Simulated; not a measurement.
C6HMoNO5⁺, that is Mo(CNH)(CO)5 with one electron fewer. Charge 1, multiplicity 2. Geometry PBE-D4/def2-SVP, that of the neutral singlet; atoms count from 1.

Cartesian coordinates in Å:
```
Mo -0.0325 0.1945 0.2547
C 0.1785 -1.0701 -1.4022
N 0.2981 -1.7861 -2.3404
H 0.4001 -2.3959 -3.1372
C -0.2380 1.4279 1.8708
O -0.3546 2.1282 2.7884
C -0.8801 -1.3463 1.3123
O -1.3589 -2.2169 1.9096
C 0.8166 1.7253 -0.8161
O 1.2962 2.5900 -1.4214
C -1.8887 0.7529 -0.4190
O -2.9372 1.0680 -0.8001
C 1.8254 -0.3747 0.9142
O 2.8751 -0.6968 1.2863
```

In the def2 sets Mo takes a core potential; there is no spin–orbit coupling. Single mean-field runs in def2-TZVP are fitted with def2-universal-jkfit.

Problem. Estimate the Mulliken populations from the PBE0/def2-TZVP orbitals of the program.

Solution. 
```
atom  charge (e)  spin (α − β)  d electrons
 Mo1        0.22          0.97         4.66
  C2       -0.04         -0.09            –
  N3       -0.09          0.10            –
  H4        0.36          0.00            –
  C5        0.10         -0.06            –
  O6        0.00          0.08            –
  C7        0.12         -0.03            –
  O8       -0.01          0.03            –
  C9        0.12         -0.03            –
 O10       -0.01          0.03            –
 C11        0.12         -0.03            –
 O12       -0.01          0.03            –
 C13        0.12         -0.03            –
 O14       -0.01          0.03            –
```
Mulliken values depend strongly on the basis.

Problem. Where does the spin sit?

Solution. Summed by element: Mo 0.97, C -0.28, N 0.10, H 0.00, O 0.22, of 1 unpaired in all. Largest on single atoms: Mo1 0.97, N3 0.10, C2 -0.09.

Problem. And the Mayer bond orders between heavy atoms (over 0.3)?

Solution. Mo1–C2 0.80 (2.10 Å); Mo1–C5 0.91 (2.04 Å); Mo1–C7 0.92 (2.05 Å); Mo1–C9 0.92 (2.05 Å); Mo1–C11 0.92 (2.05 Å); Mo1–C13 0.92 (2.05 Å); C2–N3 2.53 (1.19 Å); C5–O6 2.38 (1.16 Å); C7–O8 2.38 (1.16 Å); C9–O10 2.38 (1.16 Å); C11–O12 2.38 (1.16 Å); C13–O14 2.38 (1.16 Å).
